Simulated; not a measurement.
Results of a calculation; reference values are marked as such.
Effect of the nuclear size on neutral flerovium, [Rn] 5f14 6d10 7s2 7p2. Code: a radial shooting solver on a logarithmic mesh with Libxc functionals. Model: Dirac Kohn-Sham, exchange-only LDA, spin-unpolarised, spherical densities, finite nucleus; open shells fill j = l - 1/2 first; Fermi nuclear charge, rms radius 6.1 fm. The rms radius is varied about that value; shifts are against it.

rms radius (fm)  total energy shift (eV)  density at nucleus (e/bohr^3)  1s1/2 shift (meV)  2s1/2 shift (meV)  5p1/2 shift (meV)  6s1/2 shift (meV)  6p1/2 shift (meV)  7s1/2 shift (meV)  7p1/2 shift (meV)
4.9012                             -1230                      5.169e+07            -432000             -94500               -378               -493              -69.3              -56.3               1.47
5.9022                              -206                      4.314e+07             -72600             -15900              -63.7              -82.7              -11.7              -9.42              0.245
6.1036                                 0                      4.175e+07              0.000              0.000              0.000              0.000              0.000              0.000              0.000
6.5797                               489                      3.881e+07             172000              37500                151                196               27.8               22.3             -0.578
7.3548                              1290                      3.481e+07             453000              98700                400                514               73.5               58.4              -1.51

Slopes of the eigenvalues against <r^2> in GHz/fm^2, as finite differences over the two radii next to the reference (eigenvalue slopes, not the field-shift constants of lines): 1s1/2 6990000, 2s1/2 1530000, 5p1/2 6150, 6s1/2 7950, 6p1/2 1130, 7s1/2 906, 7p1/2 -23.5.

Timing: 5 timed runs behind this took 0.22 s of wall time each, on one thread (processor not recorded).
